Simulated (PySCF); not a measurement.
C2H7ClSi2.
Numbering: `[Cl:1][SiH:2]1[CH2:3][SiH2:4][CH2:5]1` (hydrogens: H6 on Si2; H7, H8 on C3; H9, H10 on Si4; H11, H12 on C5)

Theory: TDDFT CAM-B3LYP/def2-SVPD, vertical, gas phase, core orbitals frozen in the response in PySCF. Geometry: PBE0-D3(BJ)/def2-SVP; no solvent, vibrations or thermal averaging.

Broadening: Gaussians 0.4 eV wide at half height, area fixed by f = 4.319×10⁻⁹ ∫ε dν̃. The cross-section is σ = 3.8235×10⁻²¹ ε cm², given in Mb (10⁻¹⁸ cm²). The width is an assumption, not a result. The curve ends short of the highest state used, and states not computed would add to its high-energy end.

```json
{"λ (nm)": "164.1", "σ (Mb)": "23.61"}
{"λ (nm)": "165.5", "σ (Mb)": "13.95"}
{"λ (nm)": "166.9", "σ (Mb)": "7.73"}
{"λ (nm)": "168.3", "σ (Mb)": "4.38"}
{"λ (nm)": "169.7", "σ (Mb)": "2.83"}
{"λ (nm)": "171.1", "σ (Mb)": "2.17"}
{"λ (nm)": "172.5", "σ (Mb)": "1.84"}
{"λ (nm)": "173.9", "σ (Mb)": "1.61"}
{"λ (nm)": "175.3", "σ (Mb)": "1.42"}
{"λ (nm)": "176.7", "σ (Mb)": "1.27"}
{"λ (nm)": "178.2", "σ (Mb)": "1.17"}
{"λ (nm)": "179.6", "σ (Mb)": "1.14"}
{"λ (nm)": "181.0", "σ (Mb)": "1.19"}
{"λ (nm)": "182.4", "σ (Mb)": "1.27"}
{"λ (nm)": "183.8", "σ (Mb)": "1.36"}
{"λ (nm)": "185.2", "σ (Mb)": "1.41"}
{"λ (nm)": "186.6", "σ (Mb)": "1.39"}
{"λ (nm)": "188.0", "σ (Mb)": "1.28"}
{"λ (nm)": "189.4", "σ (Mb)": "1.10"}
{"λ (nm)": "190.8", "σ (Mb)": "0.88"}
{"λ (nm)": "192.2", "σ (Mb)": "0.65"}
{"λ (nm)": "193.7", "σ (Mb)": "0.44"}
{"λ (nm)": "195.1", "σ (Mb)": "0.28"}
{"λ (nm)": "196.5", "σ (Mb)": "0.17"}
{"λ (nm)": "197.9", "σ (Mb)": "0.10"}
{"λ (nm)": "199.3", "σ (Mb)": "0.05"}
{"λ (nm)": "200.7", "σ (Mb)": "0.03"}
{"λ (nm)": "202.1", "σ (Mb)": "0.01"}
{"λ (nm)": "203.5", "σ (Mb)": "0.01"}
{"λ (nm)": "204.9", "σ (Mb)": "0.00"}
```

(1) Locate the maxima and give the states behind the curve.

(2) Coming from long wavelengths, where does ε first pass 100 L mol⁻¹ cm⁻¹?

(3) On this curve, what absorbance would a 10⁻⁴ mol/L sample give at 193 nm over a 1 cm path?

Answers

(1) 186 nm (6.68 eV), ε about 370, made up of S1 (89%) (ε in L mol⁻¹ cm⁻¹; maxima over ε = 5, shares over 10%). At its high-energy end, 7.56 eV, the curve is still rising (ε about 6400, from S7). The states used: S1 6.65 eV (f 0.0050); S2 6.84 eV (f 0.0003); S3 7.01 eV (f 0.0025); S4 7.28 eV (f 0.0059); S5 7.69 eV (f 0.0001); S6 7.77 eV (f 0.0065); S7 7.77 eV (f 0.198); S8 8.05 eV (f 0.048); S9 8.06 eV (f 0.020); S10 8.16 eV (f 0.046).

(2) At about 194 nm (6.39 eV), 0.27 eV below S1.

(3) 193 nm is 6.424 eV, where ε is about 140 L mol⁻¹ cm⁻¹, so A = ε c l ≈ 0.014 (Beer–Lambert, with the gas-phase spectrum and the assumed width).

The vertical ionisation energy (ΔSCF) is 9.99 eV, 1.83 eV above S10.

Without π bonds the low states are Rydberg-like; a valence basis with one diffuse set may place them up to an eV too high.

Timing: the TDDFT CAM-B3LYP/def2-SVPD run behind this (12 atoms in its input) needed 1.7 min of wall time on one thread of Arm Neoverse V2, with a peak memory of 0.95 GiB. The host was shared with other jobs.
